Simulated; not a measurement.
The structure below was handed to an optimiser as a first guess. [HOSn]+ (intended: SMILES [OH+]=[Sn]), every atom displaced at random, sigma 0.20 A.

```xyz
3

O     -0.0999     0.1819     0.0451
Sn     1.5669    -0.1235    -0.0611
H     -1.4669    -0.0583     0.0160
```
Charge +1, spin multiplicity 1.

Method: Hartree-Fock/def2-TZVP with def2 ECPs, restricted.

After 10 energy evaluations the energy has fallen by 70.1 kcal/mol and the intended bonds are there. Against the start: Newly counted as bonds: O1–H3 (1.39 → 0.94 Å). The end point (Cs): minimum.

Final geometry:
```xyz
3

O     -0.2982     0.0663     0.0218
Sn     1.5384    -0.0932    -0.0534
H     -1.2401     0.0270     0.0316
```

The cation is closed-shell and nearly linear, with a very soft bend (30 and 82 cm⁻¹, none imaginary). It was still slowly straightening when the force tolerance was met, so the small remaining bend, and with it the Cs label, is not settled by this run. The multiplicity was held at 1; other spin states were not compared. Bonds are judged by distance (1.2 times the sum of covalent radii, 1.32 for bridging hydrogen, 1.5 where pieces are held stiffly; atoms across a flat four-ring of two O, N, S or halogen bridges, and doubly bridged s-block atoms, are not joined).
